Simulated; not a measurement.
C2H6CdClN (`C[N](C)[Cd][Cl]`) at its PBE0-D4/def2-TZVP geometry, where that method's forces vanish. The species carries charge 0 and has multiplicity 1. Cd: def2 effective core potential.

```xyz
11

C     0.2669   -1.0496    0.8210
N     0.0274    0.2467    0.2357
C     0.9120    0.4992   -0.8751
Cd   -1.8542    0.9357    0.1492
Cl   -3.9306    1.8630    0.2061
H     0.1156   -1.8923    0.1250
H    -0.3733   -1.2163    1.6913
H     1.3086   -1.1118    1.1706
H     0.8112   -0.2224   -1.7036
H     1.9577    0.4464   -0.5357
H     0.7587    1.5012   -1.2845
```

Task: What forces (eV/Å) does r2SCAN-D4/def2-TZVPP give on these atoms in the Gaussian-basis code of the program? (An estimate is asked.)

Result: The calculation gave: 
```
C1  -0.023 -0.224  0.096
N2  -0.083  0.207  0.158
C3   0.096  0.062 -0.217
Cd4 -0.021 -0.031 -0.036
Cl5  0.041 -0.006  0.010
H6   0.006 -0.009 -0.006
H7   0.000  0.011 -0.017
H8   0.001  0.021 -0.012
H9   0.006 -0.009 -0.005
H10 -0.011 -0.008  0.020
H11 -0.011 -0.014  0.010
```

Wall-clock times of runs on this molecule (11 atoms): PBE0-D4/def2-TZVPP single point, 3.6 s; r2SCAN-D4/def2-TZVPP single point, 6 s; PBE0-D4/def2-TZVP relaxation, 22 s; PBE0-D4/def2-TZVP vibrational analysis, 2.6 min. They ran on 4 threads of Arm Neoverse V2. The hosts were shared with other jobs. The program was a development build.
